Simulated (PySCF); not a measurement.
Molecule: SMILES Fc1ccccc1Cl, C6H4ClF.

Atom-mapped SMILES (the numbers label the heavy atoms): `[F:1][c:2]1[cH:3][cH:4][cH:5][cH:6][c:7]1[Cl:8]`. Each H is labelled by its parent atom.

Geometry PBE0-D3(BJ)/def2-SVP throughout; GIAO in PySCF, gas phase, one conformer, non-relativistic; equivalent atoms averaged; basis pcSseg-1.

For orientation, mPW1PW91 gives these absolute shieldings σ: F1 290.3, C6 46.6, C4 50.5, C3 61.8, Cl8 757.8, H(C6) 23.82, H(C4) 24.03, H(C3) 24.12, H(C5) 24.15 ppm.

A run gave: F1 267.1, C6 40.4, C4 45.0, C3 55.7, Cl8 713.7, H(C6) 24.13, H(C4) 24.37, H(C3) 24.46, H(C5) 24.47 ppm (absolute shieldings σ).

Which functional was used in that run?
A. BLYP
B. B97-D
C. PBE0
D. CAM-B3LYP

Results:

A. Cl8 tells them apart best: BLYP gives 713.7, CAM-B3LYP gives 762.9, B97-D gives 729.7, PBE0 gives 760.2 ppm.

Time and hardware: 5 timed runs behind this (inputs of 12 atoms) took 15 to 26 s of wall time each (median 22 s), on one thread (processor not recorded). Among them: PBE0/pcSseg-1 NMR shielding, 15 s; BLYP/pcSseg-1 NMR shielding, 26 s. This isn't a like-for-like benchmark.
